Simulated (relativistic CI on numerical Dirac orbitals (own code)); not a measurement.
Radial Dirac CI calculation of Rn11+: levels, rates and radial parameters.

Command:

```sh
python run_levels.py task.json out
```

Input:

```
atom Rn  Z=86  charge=11  electrons=75
nucleus A=222  rms_radius_fm=5.6915
hamiltonian dirac-coulomb  breit=on  qed=on  c_scale=1
orbitals kli  potential=per-configuration
slater_scale 1
correlation none
mixing on
configurations
  [Xe] 4f14 5d7
  [Xe] 4f14 5d6 6s
  [Xe] 4f14 5d6 5f
  [Kr] 4d10 4f14 5s2 5p5 5d8
  [Xe] 4f14 5d5 6s2
  [Xe] 4f14 5d6 6p
  [Xe] 4f14 5d5 5f2
  [Kr] 4d10 4f14 5s2 5p4 5d9
  [Xe] 4f14 5d6 5g
  [Xe] 4f14 5d5 6s 6p
end
```

Hardware: one thread of Neoverse-V1, on a shared host. Rates were computed among at most 60 levels.

Task: How large is the problem, and how long does it take?

Result: 3858 determinants at the lowest M give 3858 levels; 84 SCF iterations in all; about 5.9 s of CPU and 0.18 GiB at the peak.
